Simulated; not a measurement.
These are the eigenvalues of the occupied orbitals of an atom or ion with whole-number occupations (eV). Method: scalar-relativistic Kohn-Sham, MS2 meta-GGA, spin-polarised, spherical densities, finite nucleus; meta-GGA in the generalised Kohn-Sham scheme; Fermi nuclear charge, rms radius of each element as measured or else 0.836 A^(1/3) + 0.57 fm; computed with a radial shooting solver on a logarithmic mesh with Libxc functionals.

1s up: -201927.6
1s down: -201927.6
2s up: -41502.08
2s down: -41502.08
2p up: -30748.40
2p down: -30748.39
3s up: -11178.79
3s down: -11178.78
3p up: -8316.288
3p down: -8316.278
3d up: -6643.512
3d down: -6643.505
4s up: -3227.193
4s down: -3227.184
4p up: -2301.855
4p down: -2301.847
4d up: -1664.691
4d down: -1664.684
4f up: -1083.246
4f down: -1083.238
5s up: -852.2009
5s down: -852.2009
5p down: -544.3619
5p up: -544.3526
5d up: -310.8137
5d down: -310.8135
6s up: -161.8614
6s down: -161.8393
5f up: -98.3930
5f down: -98.3724
6p down: -77.4623
6p up: -77.4480
6d up: -17.1921
6d down: -16.9959
7s up: -15.6534
7s down: -14.9188
7p up: -3.6483

Which element is it, and in what charge state? The configuration may be excited. Open shells, if any, are filled with parallel spins first.

Answer. Z = 114, flerovium, charge 0: Fl in [Rn] 5f14 6d10 7s2 7p2. The list shows which subshells hold electrons but not how many an open one holds; the 1s level, -7420.7 hartree, gives Z - s = 121.8 by -(Z - s)^2/2, which with screening and relativity narrows Z to a few neighbours, and the depths of the outer levels then fix element, charge and occupations together.

The run behind this took 0.44 s of wall time on one thread (processor not recorded).
